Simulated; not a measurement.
Reaction (redistribution): `[F][AlH][CH2][SiH2]S` + `N[SiH2]NCO` → `N[SiH2][NH][AlH][F]` + `OCC[SiH2]S`

Gas-phase electronic energies from the program, PBE0-D4/def2-TZVP geometries. CCSD(T)/CBS is the MP2 limit (def2-TZVPP, def2-QZVPP) plus CCSD(T) − MP2 in def2-TZVPP, frozen cores. DFT in def2-TZVPP. B3LYP here is the variant with VWN-RPA as its local correlation; programs differ in this. One conformer a species, not always the lowest. Close contacts that the SMILES don't draw, and that count in the energies: S···Al 2.56 Å in `[F][AlH][CH2][SiH2]S`.

| level | ΔE (kJ/mol) |
| --- | --- |
| r2SCAN | -54.8 |
| B3LYP | -66.5 |

(1) What does CCSD(T)/CBS give? (An estimate is asked.)

Largest T1 diagnostic among the species: 0.012.

Answers

(1) The program gave: -65.3 kJ/mol. The listed levels differ from it by 10.5, -1.2 kJ/mol.

In def2-TZVPP, CCSD(T) changes the Hartree–Fock value by +16.4 kJ/mol (the triples alone add +3.5 kJ/mol) and MP2 changes it by +14.8 kJ/mol.

CCSD(T)/CBS has its own doubt, a few kJ/mol and more with outer-core shells, so smaller differences from it don't rank the levels.

Wall times of runs on species here (11 to 13 atoms): PBE0-D4/def2-TZVPP single point (4 runs), 2.4 to 3.9 s each; CCSD(T)/def2-TZVPP single point (4 runs), 96 s to 5.4 min each. They ran on 4 threads of various Arm Neoverse and Intel Xeon processors. The hosts were shared, so the times are rough. The program was a development build.
